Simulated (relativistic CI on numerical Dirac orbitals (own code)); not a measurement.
Calculated levels, Ra XLIV

These numbers are calculated, not measured: Dirac-Coulomb-Breit CI, orbitals from a KLI potential per configuration, QED by a radiative potential, unscaled Slater integrals (own radial code, finite nucleus).

Configurations in the expansion (outside the closed core [Ar] 3d10): 4s2 4p6 4d9, 4s2 4p6 4d8 4f, 4s2 4p5 4d10, 4s 4p6 4d10, 4s2 4p5 4d9 4f, 4s 4p6 4d9 4f, 4s2 4p6 4d8 5s, 4s2 4p6 4d7 4f 5s, 4s2 4p6 4d8 5p, 4s2 4p6 4d8 5d, 4s2 4p5 4d9 5s. Double excitations out of closed p, d and f shells are left out; levels of such configurations are missing from the list, as are those of other unlisted configurations, and high levels can miss mixing partners.

The lowest level is 4s2 4p6 4d9 2D_5/2, with 100 % of that term; Hund's rules for 4s2 4p6 4d9 give 2D with J = 5/2, in agreement.

```
No.  Configuration  Term     J  E (cm⁻¹)    %     Next component (%)        jj configuration (%)
  1    4s2 4p6 4d9    2D   5/2         0  100                                      4d5/2^5 (100)
  2    4s2 4p6 4d9    2D   3/2    348957  100                              4d3/2^3 4d5/2^6 (100)
  3     4d8(3F) 4f   4F°   5/2   2090659   28                 27 2F°          4d5/2^4 4f5/2 (99)
  4     4d8(3F) 4f   4P°   3/2   2092730   29                 18 2P°          4d5/2^4 4f5/2 (81)
  5     4d8(3F) 4f   4F°   7/2   2107833   45                 17 4D°          4d5/2^4 4f5/2 (91)
  6     4d8(3F) 4f   2I°  13/2   2135426   43                 34 4I°          4d5/2^4 4f5/2 (99)
  7     4d8(1D) 4f   2F°   5/2   2141859   37                 20 4D°          4d5/2^4 4f5/2 (90)
  8     4d8(3F) 4f   4G°   9/2   2142074   36                 23 4F°          4d5/2^4 4f5/2 (92)
  9     4d8(3F) 4f   4H°  11/2   2157398   40                 25 2H°          4d5/2^4 4f5/2 (95)
 10   4s2 4p5 4d10   2P°   3/2   2161623   50  19 4s2 4p6 4d8 4f 2P°                4p3/2^3 (50)
 11     4d8(1D) 4f   2G°   7/2   2176897   32                 23 4F°          4d5/2^4 4f5/2 (90)
 12     4d8(1D) 4f   2D°   3/2   2183935   47                 20 4D°          4d5/2^4 4f5/2 (94)
 13     4d8(1D) 4f   2H°   9/2   2204853   38                 22 2G°          4d5/2^4 4f5/2 (89)
 14     4d8(3F) 4f   4I°  15/2   2209323   84                 16 2K°         4d5/2^4 4f7/2 (100)
 15     4d8(1G) 4f   2P°   1/2   2210881   43                 31 2S°          4d5/2^4 4f7/2 (91)
 16     4d8(1D) 4f   2P°   1/2   2214023   55                 39 4D°          4d5/2^4 4f5/2 (91)
 17     4d8(3F) 4f   2G°   9/2   2218787   53                 26 4F°          4d5/2^4 4f7/2 (85)
 18     4d8(3F) 4f   4H°  13/2   2231549   70                 27 2I°          4d5/2^4 4f7/2 (99)
 19     4d8(3F) 4f   2F°   7/2   2251968   46                 23 2G°          4d5/2^4 4f7/2 (90)
 20     4d8(1D) 4f   2H°  11/2   2257572   46                 44 4G°          4d5/2^4 4f7/2 (95)
 21     4d8(1S) 4f   2F°   5/2   2271734   42                 18 2D°          4d5/2^4 4f5/2 (71)
 22     4d8(1D) 4f   2G°   9/2   2295825   44                 36 4F°          4d5/2^4 4f7/2 (96)
 23     4d8(3F) 4f   4G°  11/2   2318812   49                 41 2H°          4d5/2^4 4f7/2 (98)
 24     4d8(1D) 4f   2D°   5/2   2324633   37                 31 2F°          4d5/2^4 4f7/2 (69)
 25     4d8(1G) 4f   2D°   3/2   2327334   22                 18 4S°          4d5/2^4 4f7/2 (48)
 26     4d8(1D) 4f   2P°   3/2   2334746   38                 31 2D°          4d5/2^4 4f7/2 (95)
 27     4d8(3F) 4f   4G°   7/2   2349857   32                 24 2G°          4d5/2^4 4f7/2 (56)
 28     4d8(3F) 4f   4F°   5/2   2359050   25                 22 2F°          4d5/2^4 4f7/2 (60)
 29     4d8(1S) 4f   2F°   7/2   2389919   46                 25 4D°          4d5/2^4 4f7/2 (97)
 30     4d8(3P) 4f   4F°   3/2   2419157   78                 14 2D°  4d3/2^3 4d5/2^5 4f5/2 (96)
```

Energies count from the lowest computed level; ° marks odd parity. Percentages are summed over parent terms; the parents shown are those of the largest component, closed shells are left out there. Filled j subshells are mostly left out of the jj labels.

The mean weight of the leading LS term, summed over parents, in these 30 levels is 48 %, and that of the leading jj configuration (from the same eigenvectors) 87 %, so jj coupling describes them better and the LS labels are nominal.

At this charge energies of transitions that change n are usually good to better than 1 %, and those within a shell (Δn = 0) to a few per cent.

LS names give the leading component of a level, which can be under half, so a name can repeat, a term be missing and a line seem to break the LS rules.

Run time: the calculation behind this took 0.56 s (wall time) on one thread of Intel Xeon 6975P-C (Granite Rapids). The host was shared with other jobs.
